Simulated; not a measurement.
Results of a calculation; reference values are marked as such.
Species: neutral rubidium. Configuration: [Kr] 5s1.

Code: a radial shooting solver on a logarithmic mesh with Libxc functionals. Model: scalar-relativistic Kohn-Sham, PBE, spin-unpolarised, spherical densities, point nucleus.

Energy parts (eV):
total: -81122.489
kinetic: 83082.856
electron-nucleus: -195503.992
Hartree: 34037.803
exchange-correlation: -2739.155

Orbitals (lengths in bohr, moments of r in powers of bohr; r(max) is where P^2 peaks):
| orbital | occ. | eigenvalue (eV) | r(max) | <r^4> |
|---|---|---|---|---|
| 1s | 2 | -15033.82 | 0.02629 | 0.00001234 |
| 2s | 2 | -2008.237 | 0.1496 | 0.002400 |
| 2p | 6 | -1780.244 | 0.1196 | 0.001732 |
| 3s | 2 | -298.0010 | 0.4509 | 0.1412 |
| 3p | 6 | -224.8757 | 0.4465 | 0.1655 |
| 3d | 10 | -103.9634 | 0.3932 | 0.2384 |
| 4s | 2 | -31.8936 | 1.261 | 9.232 |
| 4p | 6 | -15.9642 | 1.429 | 20.66 |
| 5s | 1 | -2.2315 | 4.373 | 1662 |

The highest occupied level is 5s at -2.232 eV. For comparison, the ionisation energy in NIST's Atomic Spectra Database is 4.177 eV (measured). In exact Kohn-Sham theory the highest level is minus the ionisation energy, but local and semilocal functionals leave it too shallow, through self-interaction and a potential that decays too fast; potentials with the right tail come closer. The density falls to 0.001 e/bohr^3 at r = 4.51 bohr. Summed over all electrons, <r^2> = 63.43 bohr^2, which gives a Langevin (diamagnetic) susceptibility term of -50.2 x 10^-6 cm^3/mol.

Beside tabulated values, note that spin-unpolarised runs miss the spin-polarisation part of the exchange energy of open shells.

Timing: the run behind this needed 0.14 s on one thread (processor not recorded).
